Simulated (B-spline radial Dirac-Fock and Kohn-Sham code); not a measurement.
## Binding energies of Rn⁶¹⁺

System: Rn⁶¹⁺, [Ar] 3d7; nuclear rms radius 5.6915 fm (A = 222).

These are calculated numbers from a B-spline atomic structure program; the model is multi-electron Dirac-Fock with separately optimised hole states, Breit and Lamb-shift corrections added in first order. The model has no electron correlation. Energies are counted from the vacuum level.

All terms are in eV, carry their sign (relaxation lowers the binding energy) and add up to the binding energy; ⟨r⟩ is the mean radius of the orbital in the initial state.

```
subshell  −ε (Koopmans)  relaxation    Breit      QED  binding energy  ⟨r⟩ (bohr)
       K       103203.1      -50.31  -379.39  -202.11               ?       0.015
      L1        22209.7      -16.33   -46.54   -32.46         22114.4       0.062
      L2        21516.4      -20.45   -75.69    -1.78         21418.5       0.051
      L3        18737.4      -16.70   -42.49    -4.10         18674.1       0.060
      M1         8207.6       -2.40   -10.63    -8.25          8186.3       0.157
      M2         7909.3       -3.00   -17.20    -0.79          7888.3       0.148
      M3         7223.7       -2.29    -9.45    -1.28          7210.7       0.163
    M4,5         6711.8       -3.22    -6.36     0.19          6702.4       0.144
```

Q: Which binding energy belongs in the row of K?

A: 102571.3 eV, the sum of the terms in that row (to rounding).

For the deepest level, K (1s), the Breit terms make up -0.370 % of the binding energy, QED -0.197 % and orbital relaxation -0.049 %.

Spin-orbit splittings: 2p 2744.4 eV, 3p 677.6 eV.

Going to the tabulated ground configuration of the next ion removes an electron from M4,5 (3d), computed at 6702.4 eV. NIST lists 6646 ± 12 eV as the ionisation energy of this species (theoretical), -56.42 eV from the computed value. Where a p, d or f shell is open in either ion the computed value averages over both j values and all terms, while the table refers to the lowest levels; that difference holds spin-orbit splitting (largest in heavy or highly charged ions), term energies where several electrons share open shells, and correlation, and it can reach 10 % or more.
